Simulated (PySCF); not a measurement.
Magnetic shielding above rings: a mixed set.

NICS is the negative of the GIAO shielding at a point without a nucleus: at the ring centre (0) and 1 Å above and below it (1); zz is the component along the ring normal. Level: GIAO PBE0/pcSseg-1 (PySCF, non-relativistic, gas phase) on the GFN2-xTB geometries, one conformer each. Atom numbers follow the mapped SMILES.

Question: Order these rings by mean NICS(1)zz, lowest (most negative) first (ppm).
A. ring C6–C7–C8 in `[CH3:1][C:2]([F:3])([F:4])[O:5][CH:6]1[CH2:7][CH2:8]1`
B. ring C5–C6–C7–C8–O9 in `[cH:1]1[cH:2][cH:3][c:4](-[c:5]2[cH:6][cH:7][cH:8][o:9]2)[cH:10][cH:11]1`
C. ring C5–C6–C7–O8–C9 in `[cH:1]1[cH:2][cH:3][c:4](-[c:5]2[cH:6][cH:7][o:8][cH:9]2)[cH:10][cH:11]1`
D. ring C3–C4–C5–N6–C7–C8 in `[N:1]#[C:2][CH:3]1[CH2:4][CH2:5][NH:6][CH2:7][CH2:8]1`
E. ring C3–C7–C8 in `[N:1]#[C:2][C@@:3]12[CH2:4][CH2:5][CH2:6][C@@H:7]1[C@H:8]2[F:9]`
F. ring Si3–N4–C5–C6–N7 in `[SiH3:1][O:2][SiH:3]1[NH:4][CH2:5][CH2:6][NH:7]1`
G. ring N4–C5–C6–N7–C8 in `[CH3:1][CH:2]([CH3:3])[n:4]1[cH:5][cH:6][n:7][cH:8]1`

Answer: G (-30.1), C (-24.2), B (-22.9), A (-20.3), E (-18.9), F (-2.9), D (3.0).

| SMILES | ring | NICS(0) | NICS(1) | NICS(1)zz | HOMA | rms pucker (Å) | ring atoms with four or more neighbours |
| --- | --- | --- | --- | --- | --- | --- | --- |
| CC(C)n1ccnc1 | 5-membered ring with 2 N; formal bonds all aromatic | -13.0 | -11.1 | -30.1 | 0.92 | 0.00 | 0 |
| c1ccc(-c2ccoc2)cc1 | 5-membered ring with O; formal bonds all aromatic | -10.9 | -9.6 | -24.2 | 0.47 | 0.00 | 0 |
| c1ccc(-c2ccco2)cc1 | 5-membered ring with O; formal bonds all aromatic | -10.2 | -9.2 | -22.9 | 0.49 | 0.00 | 0 |
| CC(F)(F)OC1CC1 | 3-membered carbocycle; formal bonds all single | -40.3 | -8.3 | -20.3 | – | 0.00 | 3 |
| N#C[C@@]12CCC[C@@H]1[C@H]2F | 3-membered carbocycle; formal bonds all single | -42.1 | -9.2 | -18.9 | – | 0.00 | 3 |
| [SiH3]O[SiH]1NCCN1 | 5-membered ring with 2 N and Si; formal bonds all single | -7.7 | -3.0 | -2.9 | – | 0.15 | 3 |
| N#CC1CCNCC1 | 6-membered ring with N; formal bonds all single | -1.6 | -2.1 | 3.0 | – | 0.23 | 5 |

NICS(0) gives another order. The isotropic NICS(1) gives another order. HOMA uses Krygowski's 1993 parameters; it is left out where a ring has a four-coordinate atom, a triple bond, no multiple bond or a kind of bond without parameters. NICS(1) and NICS(1)zz are means over the two faces.

Cost: 7 timed runs behind this (PBE0/pcSseg-1 NMR shielding; inputs of 16 to 19 atoms) took 17 to 46 s of wall time each (median 42 s), on one thread of various Arm Neoverse processors (where recorded). Some hosts were shared with other jobs.
